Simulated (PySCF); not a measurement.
Substituent effects on heavy-element NMR

GIAO PBE0/pcSseg-1 with x2c-TZVPall-2c (s decontracted) on the heavy atoms, X2C, PBE0-D3(BJ)/def2-SVP geometries, gas phase, PySCF. M is the heaviest atom of each compound, L the lightest kind of atom bonded to it; the spin change is spin–orbit less spin-free X2C; one conformer each, equivalent atoms averaged; a dash stands where the basis or a missing run makes a value unusable.

Known, with spin–orbit coupling:
```
      compound   M  σ(M), ppm  δ(M), ppm (reference)  L  σ(L), ppm  spin change at L, ppm  size of Vzz(M), au
[Pd(CN)(CO)3]-  Pd       1089      -2932 (PdCl6(2-))  C       52.8                   +8.5                0.49
```

**Question.** Fill in the table for: [PdMe(CO)3]-.

**Answer.** 
| compound | M | σ(M), ppm | δ(M), ppm (reference) | L | σ(L), ppm | spin change at L, ppm | size of Vzz(M), au |
| --- | --- | --- | --- | --- | --- | --- | --- |
| [PdMe(CO)3]- | Pd | 1162 | -3005 (PdCl6(2-)) | C | 210.3 | +9.0 | 0.58 |

Cost: 4 timed runs behind this (inputs of 9 to 11 atoms) took 64 s to 4.2 min of wall time each, on one thread of Intel Xeon Platinum 8488C. The hosts were shared with other jobs.
